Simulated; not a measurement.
Relaxation of C2H4Al2 (8 atoms, charge 0, multiplicity 1), to a largest force component of 0.02 eV/Å in at most 40 steps.

Method: RKS B3LYP/STO-3G.

```xyz
8
Properties=species:S:1:pos:R:3:forces:R:3
Al -0.929 1.482 -0.426 -0.13 -0.22 -0.09
C -0.247 -0.366 -0.172 1.54 -0.29 0.87
C 0.989 -0.374 0.537 -2.13 -3.00 -1.43
Al 0.445 -2.157 0.099 -0.11 3.67 0.19
H -2.227 1.970 -1.141 0.83 -0.50 0.44
H -0.027 2.604 0.183 -0.59 -0.87 -0.41
H 1.477 0.545 0.885 0.61 0.10 0.35
H 0.519 -3.705 0.034 -0.03 1.12 0.06
```

Question: Where does it end, and by what steps?

Answer: The run converged. The force dipped under the threshold on the way, but the program's further checks kept it going. Limits of this set-up: minimal basis. After 29 steps the energy has fallen by 0.880 eV; H6 moved furthest, 1.65 Å.

```tsv
step	energy less start (eV)	largest force component (eV/Å)	accepted
0	0.0000	3.670	yes
2	-0.7215	0.255	yes
4	-0.7649	0.229	yes
6	-0.7725	0.190	no
8	-0.7760	0.004	yes
10	-0.7760	0.007	yes
12	-0.7761	0.138	no
14	-0.7768	0.190	yes
16	-0.7809	0.359	yes
18	-0.8284	0.098	yes
20	-0.8590	0.300	yes
22	-0.8714	0.091	yes
24	-0.8718	0.276	no
26	-0.8795	0.076	yes
28	-0.8797	0.021	yes
29	-0.8798	0.010	yes
```

```xyz
8
Properties=species:S:1:pos:R:3
Al -0.944 1.482 -0.308
C 0.006 -0.116 0.017
C 1.335 -0.485 0.206
Al 0.261 -1.898 0.297
H -1.261 1.906 -1.716
H -1.509 2.275 0.839
H 2.227 0.169 0.203
H -0.114 -3.332 0.463
```

Time of the run: 36 s on 1 thread of Arm Neoverse V1 (shared host), peak memory 0.096 GiB.
